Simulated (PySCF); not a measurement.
C3H5ClGeO. Atoms are numbered in the order given.

```xyz
11

C     -2.4066    -0.2844    -0.6190
C     -1.3050    -0.0293     0.0909
Cl    -1.3468     1.1295     1.4235
Ge     0.4812    -0.7750    -0.2104
C      1.7399     0.7707    -0.5156
O      2.7788     0.6405    -1.1089
H     -3.3650     0.1971    -0.4032
H     -2.3674    -0.9987    -1.4463
H      0.4678    -1.7012    -1.4393
H      0.9329    -1.5329     1.0529
H      1.4271     1.7681    -0.0980
```
Charge 0, spin multiplicity 1.

The structure is a stationary point at B3LYP-D3(BJ)/def2-SVP. The structure was generated by enumeration, and PubChem lists no compound with its InChIKey, so it may never have been made. One conformer was computed; it need not be the lowest.

These are PBE/def2-TZVP run with PySCF values and carry that method's errors.

ESP charges are fitted to the potential on shells at 1.4 to 2.0 van der Waals radii. Atomic charges (e):

```
atom  Mulliken  Löwdin    IAO  meta-Löwdin  ESP fit
----  --------  ------  -----  -----------  -------
C1       -0.30   -0.23  -0.32        -0.26    -0.39
C2        0.02   -0.61  -0.23        -0.16     0.01
Cl3      -0.11    0.36  -0.03        -0.06    -0.08
Ge4       0.15    0.46   0.52         0.39     0.10
C5        0.02   -0.44   0.05         0.11     0.35
O6       -0.18    0.15  -0.32        -0.32    -0.36
H7        0.14    0.13   0.17         0.14     0.19
H8        0.13    0.14   0.17         0.14     0.19
H9        0.02   -0.03  -0.06        -0.04     0.00
H10       0.03   -0.03  -0.05        -0.03    -0.01
H11       0.09    0.10   0.11         0.08     0.01
```
